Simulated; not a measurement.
Task: All-electron atom: Db11+ in [Rn] 5f8. All-electron calculation, scalar-relativistic Kohn-Sham, PBE, spin-polarised, spherical densities, point nucleus; open shells are filled with parallel spins first (spin-orbit coupling, left out, can overturn this in heavy ions). Program: a radial shooting solver on a logarithmic mesh with Libxc functionals. Some entries of the table are withheld. Estimate them.

orbital,occ.,eigenvalue (eV),<1/r> (bohr^-1)
1s down,1,-162583.3,162.0
1s up,1,-162583.3,162.0
2s up,1,-32256.05,38.15
2s down,1,-32255.99,38.15
2p up,3,-25207.77,28.72
2p down,3,-25207.71,28.72
3s up,1,-8632.594,13.77
3s down,1,-8631.173,13.77
3p up,3,-6735.016,11.19
3p down,3,-6733.457,11.20
3d up,5,-5444.541,10.19
3d down,5,-5443.291,10.19
4s up,1,-2518.961,6.028
4s down,1,-2518.063,6.026
4p up,3,-1903.777,5.042
4p down,3,-1903.050,5.042
4d up,5,-1411.879,4.535
4d down,5,-1411.044,4.535
4f up,7,-931.7239,4.192
4f down,7,-930.3697,4.192
5s up,1,-760.3575,2.827
5s down,1,-756.3426,2.836
5p up,3,-558.5766,2.369
5p down,3,-553.6135,2.376
5d up,5,(1),2.032
5d down,5,(2),2.035
6s up,1,-264.3235,1.340
6s down,1,-260.5716,1.328
5f up,7,-216.4440,1.638
5f down,1,-211.2724,1.632
6p up,3,(3),1.109
6p down,3,(4),1.097

Result: 
(1) 5d up eigenvalue (eV): -382.5820
(2) 5d down eigenvalue (eV): -377.2182
(3) 6p up eigenvalue (eV): -203.5212
(4) 6p down eigenvalue (eV): -200.9548

Cost: the calculation behind this took 0.2 s (wall time) on one thread (processor not recorded).
